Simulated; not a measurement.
The gradient vanishes at this geometry of [W(O)F3]+ (point group Cs).

```xyz
5

W     -0.0265    -0.0071     0.0301
O      1.2002     0.3382    -1.3667
F      1.0911    -0.7003     1.2690
F     -1.3212    -0.8684    -0.8898
F     -0.9436     1.2377     0.9575
```
Charge +1, spin multiplicity 3.

Q: A frequency calculation with B3LYP (VWN5)/def2-TZVP with def2 ECPs, unrestricted follows. What does it show?

A: First-order saddle, 174i cm⁻¹. Harmonic wavenumbers (cm⁻¹): 174i, 153, 164, 180, 183, 720, 767, 777, 785. The lowest imaginary mode moves mainly O2, F3, F4. Stepping along it and relaxing lowers the energy by 0.71 kJ/mol: the bonds are kept, in a shape that is four-coordinate with largest angles of 133° and 127° (that point against this one: sorted bond angles differing by up to 8°), and the point group is then C1 (minimum). At this level the state lies 372.5 kJ/mol above the end found at multiplicity 1. At this point <S²> = 2.00. Spin–orbit coupling is left out, which matters for heavy atoms.
